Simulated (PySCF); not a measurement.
C$_{3}$H$_{6}$Cl (SMILES CC[CH]Cl), doublet, geometry from GFN2-xTB.

Here is a job for PySCF.
```python
from pyscf import gto, scf, dft

mol = gto.Mole()
mol.atom = '''
    C     0.881968   -0.690356   -0.065206
    C     2.334461   -0.222895   -0.008719
    C    -0.045219    0.451333   -0.217277
    H     0.630046   -1.249113    0.840933
    H     0.771878   -1.394276   -0.906128
    H     3.000275   -1.075943    0.092328
    Cl   -1.689305    0.260271    0.153349
    H     2.596858    0.314490   -0.916533
    H     2.487241    0.439355    0.839254
    H     0.204635    1.312395   -0.809565
'''
mol.basis = 'def2-svp'
mol.charge = 0
mol.spin = 1
mol.verbose = 4
mol.build()

mf = dft.UKS(mol)
mf.xc = 'tpss'
mf.kernel()
```

Q: What does this run give for the nuclear repulsion energy, HOMO energy, Mulliken (on the basis functions themselves) charges in atom order?

A: 
| Item | Result |
|---|---|
| nuclear repulsion energy | 150.5509 Eh |
| HOMO energy | -4.40 eV |
| Mulliken (on the basis functions themselves) charges in atom order | C1 0.03, C2 -0.03, C3 -0.10, H4 0.03, H5 0.03, H6 0.02, Cl7 -0.10, H8 0.02, H9 0.03, H10 0.06 |

These values belong to the state on which the SCF converged, which isn't shown to be the lowest.

Q: Roughly what does it cost on one core?

A: very roughly 40 core-seconds.
